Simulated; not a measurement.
Results at the PBE0-D4/def2-TZVP geometry: HOMO energy (ωB97M-V/def2-TZVPP) -8.96 eV; size of the dipole moment (PBE/def2-TZVPP) 3.56 D; HOMO energy (PBE0/def2-TZVPP) -6.93 eV.

Q: Which molecule gave them?
A. `C[N](C)[Ti]1234([OH])([N](C)C)[C@H]5[C@@H]1[C@@H]2[C@@H]3[C@H]54`
B. `C[C@@]12[C@H]3[C@H]4[C@H]5[C@@H]1[Ti]45321678([CH3])([F])[C@@H]2[C@H]1[C@H]6[C@@]7(C)[C@@H]28`
C. `C[C@@]12[C@H]3[C@H]4[C@H]5[C@H]6[C@@H]1[W-3]54632([C]#[O+])([C]#[O+])[C]#[O+]`
D. `[F][Hf]12345678([Cl])([C@H]9[C@@H]1[C@@H]2[C@@H]3[C@H]94)[C@H]1[C@@H]5[C@@H]6[C@@H]7[C@H]18`

A: D. The others give `C[C@@]12[C@H]3[C@H]4[C@H]5[C@@H]1[Ti]45321678([CH3])([F])[C@@H]2[C@H]1[C@H]6[C@@]7(C)[C@@H]28`: -8.44, 1.86, -6.40; `C[N](C)[Ti]1234([OH])([N](C)C)[C@H]5[C@@H]1[C@@H]2[C@@H]3[C@H]54`: -7.99, 1.73, -5.80; `C[C@@]12[C@H]3[C@H]4[C@H]5[C@H]6[C@@H]1[W-3]54632([C]#[O+])([C]#[O+])[C]#[O+]`: -7.75, 5.88, -5.97.

Wall times of runs on species here: PBE0-D4/def2-TZVP relaxation (4 runs), 44 to 66 s each. They ran on one NVIDIA H100 GPU, with 10 to 11 threads of AMD EPYC 7R13 (where recorded). Some shared hosts; development build.
